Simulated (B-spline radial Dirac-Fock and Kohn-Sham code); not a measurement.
1s emission of Cf⁵⁺

System: californium as Cf⁵⁺, configuration [Rn] 5f7.

Input of the calculation (task.json; shells as n, l, electrons):

```json
{"items": [{
  "Z": 98,
  "q": 5,
  "cfg": [[1, 0, 2], [2, 0, 2], [2, 1, 6], [3, 0, 2], [3, 1, 6], [3, 2, 10], [4, 0, 2], [4, 1, 6], [4, 2, 10], [4, 3, 14], [5, 0, 2], [5, 1, 6], [5, 2, 10], [5, 3, 7], [6, 0, 2], [6, 1, 6]],
  "A": 251,
  "rrms": 5.8435,
  "do": ["binding", "quiet", "decay"],
  "holes": ["K", "L1", "L2", "L3", "M1", "M2", "M3", "M4", "M5", "N1", "N2", "N3", "N4", "N5", "N6", "N7"]
}]}
```

Command: `python xray_run.py task.json out`

Model: one-electron (LDA, Dirac) transition rates at Dirac-Fock energies. Program: an atomic code on a B-spline grid.

| line | multipole | energy (eV) | width (meV) | share (%) |
| --- | --- | --- | --- | --- |
| K-L1 | M1 | 108914.6 | 218 | 0.186 |
| K-L2 | E1 | 109826.5 | 35400 | 30.3 |
| K-L3 | E1 | 115028.4 | 54900 | 47.0 |
| K-M1 | M1 | 128164.6 | 70.4 | 0.0602 |
| K-M2 | E1 | 128578.8 | 6320 | 5.41 |
| K-M3 | E1 | 129806.9 | 12700 | 10.8 |
| K-M4 | E2 | 130447.1 | 257 | 0.220 |
| K-M5 | E2 | 130683.9 | 282 | 0.241 |
| K-N1 | M1 | 133112.4 | 21.1 | 0.0180 |
| K-N2 | E1 | 133303.4 | 1610 | 1.38 |
| K-N3 | E1 | 133636.6 | 3380 | 2.89 |
| K-N4 | E2 | 133937.5 | 79.3 | 0.0678 |
| K-N5 | E2 | 133997.3 | 87.5 | 0.0748 |
| K-O2 | E1 | 134592.5 | 415 | 0.355 |
| K-O3 | E1 | 134676.3 | 872 | 0.746 |
| K-O4 | E2 | 134796.1 | 18.4 | 0.0157 |
| K-O5 | E2 | 134808.8 | 20.1 | 0.0172 |
| K-P2 | E1 | 134911.4 | 83.7 | 0.0716 |
| K-P3 | E1 | 134928.0 | 170 | 0.145 |

The listed lines hold 100.0 % of the radiative rate. The radiative width is 117 eV in the length form and 120 eV in the velocity form; the two differ because the transition energies are not eigenvalue differences of the potential that gave the orbitals. Kα2/Kα1 is 0.644 and Kβ/Kα is 0.292.
